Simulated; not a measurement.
Polarisability of the lithium ion Li+, [He], at imaginary frequency. Calculated with a radial shooting solver on a logarithmic mesh with Libxc functionals: non-relativistic Kohn-Sham, PBE, spin-polarised, spherical densities, point nucleus. Response by self-consistent Sternheimer equations with the Hartree and adiabatic LDA kernel.

w (hartree),alpha1(iw) (bohr^3),alpha2(iw) (bohr^5)
0.00266,0.2085,0.1377
0.0143,0.2085,0.1377
0.0360,0.2084,0.1377
0.0697,0.2083,0.1376
0.118,0.2080,0.1375
0.186,0.2073,0.1372
0.280,0.2059,0.1365
0.413,0.2029,0.1351
0.605,0.1969,0.1324
0.892,0.1851,0.1267
1.35,0.1628,0.1154
2.12,0.1252,0.09428
3.59,0.07531,0.06157
6.94,0.03006,0.02655
17.5,0.005952,0.005467

Static values: alpha1 = 0.2085 bohr^3 (0.03089 angstrom^3; uncoupled 0.2225), alpha2 = 0.1377 bohr^5, alpha3 = 0.2236 bohr^7. C6 = 0.08671, C8 = 0.3139, triple-dipole C9 = 0.01326 atomic units. One-pole (London) frequency 4 C6 / (3 alpha1^2) = 2.660 hartree, against 2.220 for minus the highest occupied eigenvalue.

Cost: the run behind this needed 0.29 s of wall time on one thread (processor not recorded).
